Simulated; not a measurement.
```xyz
12

C     0.2610   -0.0098    1.5146
C     0.0747    0.2791    0.0585
Ge   -0.4644   -1.1444   -1.1453
C     0.2603    1.4771   -0.4721
F     0.6333    2.5428    0.2560
H     1.0229   -0.7807    1.6640
H     0.5631    0.8800    2.0678
H    -0.6642   -0.3905    1.9576
H     0.5748   -2.2792   -1.1100
H    -1.8201   -1.7207   -0.6991
H    -0.5802   -0.5908   -2.5742
H     0.1390    1.7370   -1.5178
```

Charge 0, multiplicity 1.

(1) List the PBE0/def2-TZVPP orbital energies in eV. (An estimate is asked.)

Results:

(1) The calculation gave: Occupied: -10859.89, -1358.16, -1207.97, -1207.97, -1207.96, -674.33, -280.41, -278.56, -278.30, -170.88, -120.68, -120.67, -120.66, -34.25, -33.52, -33.51, -33.51, -33.44, -33.44, -22.42, -19.66, -16.67, -15.54, -14.50, -13.20, -13.00, -11.81, -11.41, -10.51, -9.70, -9.65, -9.06, -7.37. Lowest empty: 0.19, 0.78, 1.32, 1.47, 1.92, 1.99, 2.79, 3.23.
